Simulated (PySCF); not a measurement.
## SMILES FC(F)C[SiH2][AsH2], C$_{2}$H$_{7}$AsF$_{2}$Si

Molfile (atoms numbered from 1):
```
C2H7AsF2Si
     RDKit          3D

 13 12  0  0  0  0  0  0  0  0999 V2000
   -0.5683    1.4964    1.0542 F   0  0  0  0  0  0  0  0  0  0  0  0
   -1.4525    0.8449    0.2308 C   0  0  0  0  0  0  0  0  0  0  0  0
   -2.6403    0.8816    0.8880 F   0  0  0  0  0  0  0  0  0  0  0  0
   -0.9930   -0.5574   -0.0381 C   0  0  0  0  0  0  0  0  0  0  0  0
    0.7602   -0.5584   -0.8189 Si  0  0  0  0  0  4  0  0  0  0  0  0
    2.1702    0.7466    0.4832 As  0  0  0  0  0  3  0  0  0  0  0  0
   -1.5608    1.4592   -0.6752 H   0  0  0  0  0  0  0  0  0  0  0  0
   -0.9893   -1.0980    0.9094 H   0  0  0  0  0  0  0  0  0  0  0  0
   -1.7243   -1.0336   -0.6875 H   0  0  0  0  0  0  0  0  0  0  0  0
    1.0768   -1.9852   -0.9875 H   0  0  0  0  0  0  0  0  0  0  0  0
    0.5864    0.0011   -2.1728 H   0  0  0  0  0  0  0  0  0  0  0  0
    1.9556   -0.1220    1.6819 H   0  0  0  0  0  0  0  0  0  0  0  0
    3.3750   -0.0745    0.1147 H   0  0  0  0  0  0  0  0  0  0  0  0
  1  2  1  0
  2  3  1  0
  2  4  1  0
  4  5  1  0
  5  6  1  0
  2  7  1  0
  4  8  1  0
  4  9  1  0
  5 10  1  0
  5 11  1  0
  6 12  1  0
  6 13  1  0
M  END
```

Level of theory: GIAO B97-2/pcSseg-1 magnetisability, rotational g tensor and spin-rotation constants, non-relativistic, gas phase in PySCF. Geometry: GFN2-xTB.

The calculation is non-relativistic, which matters for the atoms heavier than Zn.

Problem. Give the nuclear spin-rotation constants along the inertial axes (H = +C I·J) beside the isotropic shieldings.

Solution. Rotational constants 3.3201, 0.9545, 0.7724 GHz. A star marks the isotopologue with that one atom substituted, in its own axes.
| atom | isotope | Caa (kHz) | Cbb (kHz) | Ccc (kHz) | mean (kHz) | σ (ppm) |
| --- | --- | --- | --- | --- | --- | --- |
| F1 | 19F | 2.490 | 0.911 | 1.058 | 1.486 | 293.0 |
| F3 | 19F | 3.103 | 0.732 | 1.149 | 1.661 | 286.4 |
| As6 | 75As | 2.815 | 0.961 | 0.735 | 1.503 | 1983.9 |
| H7 | 1H | -0.323 | -0.088 | 0.056 | -0.118 | 25.6 |
| H8 | 1H | -0.385 | -0.110 | 0.023 | -0.158 | 30.2 |
| H9 | 1H | -0.196 | -0.027 | -0.091 | -0.105 | 30.3 |
| H10 | 1H | -0.271 | -0.008 | -0.037 | -0.105 | 27.3 |
| H11 | 1H | -0.299 | -0.077 | 0.021 | -0.118 | 27.6 |
| H12 | 1H | -0.368 | -0.101 | 0.007 | -0.154 | 30.2 |
| H13 | 1H | -0.068 | -0.071 | -0.083 | -0.074 | 30.1 |
| C2 | 13C* | 0.935 | 0.283 | 0.246 | 0.488 | 62.6 |
| C4 | 13C* | 0.518 | 0.136 | 0.118 | 0.257 | 163.0 |
| Si5 | 29Si* | -1.778 | -0.538 | -0.467 | -0.928 | 402.4 |

For the geometry as given, no vibrational averaging.

Problem. How do the rotational constants and the g tensor change when H7, H8, H9, H10, H11, H12, H13 are replaced by deuterium?

Solution. Constants 2.8477, 0.9012, 0.7302 GHz; g -0.0171, -0.0071, -0.0077, against -0.0196, -0.0076, -0.0081 before.

Cost: the PySCF run behind this (13 atoms in its input) took 19 s on one thread of Intel Xeon 6975P-C, with a peak memory of 0.92 GiB. The host was shared with other jobs, which can slow a run.
